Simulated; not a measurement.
Fm4+, configuration [Rn] 5f10.

All-electron calculation, scalar-relativistic Kohn-Sham, SCAN, spin-polarised, spherical densities, finite nucleus; open shells are filled with parallel spins first (spin-orbit coupling, left out, can overturn this in heavy ions); meta-GGA in the generalised Kohn-Sham scheme; Fermi nuclear charge, rms radius 5.89 fm (estimated from 0.836 A^(1/3) + 0.57 fm). Program: a radial shooting solver on a logarithmic mesh with Libxc functionals.

Energy parts (eV):
part                       energy
total                  -944089.92
kinetic                1153619.93
electron-nucleus      -2425355.65
Hartree                 342617.30
exchange-correlation    -14971.51

Orbitals (lengths in bohr, moments of r in powers of bohr; r(max) is where P^2 peaks):
| orbital | occ. | eigenvalue (eV) | r(max) |
|---|---|---|---|
| 1s down | 1 | -142753.8 | 0.006917 |
| 1s up | 1 | -142753.8 | 0.006917 |
| 2s up | 1 | -27664.80 | 0.04222 |
| 2s down | 1 | -27664.75 | 0.04222 |
| 2p up | 3 | -22242.40 | 0.03707 |
| 2p down | 3 | -22242.36 | 0.03707 |
| 3s up | 1 | -7220.117 | 0.1202 |
| 3s down | 1 | -7219.584 | 0.1202 |
| 3p up | 3 | -5738.701 | 0.1252 |
| 3p down | 3 | -5738.075 | 0.1251 |
| 3d up | 5 | -4611.728 | 0.1030 |
| 3d down | 5 | -4611.151 | 0.1030 |
| 4s up | 1 | -1970.150 | 0.2669 |
| 4s down | 1 | -1969.710 | 0.2669 |
| 4p up | 3 | -1486.630 | 0.2891 |
| 4p down | 3 | -1486.251 | 0.2891 |
| 4d up | 5 | -1055.226 | 0.2917 |
| 4d down | 5 | -1054.757 | 0.2917 |
| 4f up | 7 | -620.4561 | 0.2499 |
| 4f down | 7 | -619.6941 | 0.2499 |
| 5s up | 1 | -491.3738 | 0.5434 |
| 5s down | 1 | -489.0013 | 0.5429 |
| 5p up | 3 | -336.9922 | 0.6091 |
| 5p down | 3 | -334.0308 | 0.6078 |
| 5d up | 5 | -188.6493 | 0.6768 |
| 5d down | 5 | -185.5059 | 0.6752 |
| 6s up | 1 | -105.5505 | 1.132 |
| 6s down | 1 | -104.5989 | 1.131 |
| 6p up | 3 | -68.3902 | 1.357 |
| 6p down | 3 | -67.4433 | 1.366 |
| 5f up | 7 | -52.8215 | 0.8126 |
| 5f down | 3 | -50.0252 | 0.8172 |

The highest occupied level is 5f down at -50.025 eV. The electron density at the nucleus is 1.367e+07 e/bohr^3 (large components only). The density falls to 0.001 e/bohr^3 at r = 3.15 bohr.

Cost: the run behind this took 0.32 s (wall time) on one thread (processor not recorded).
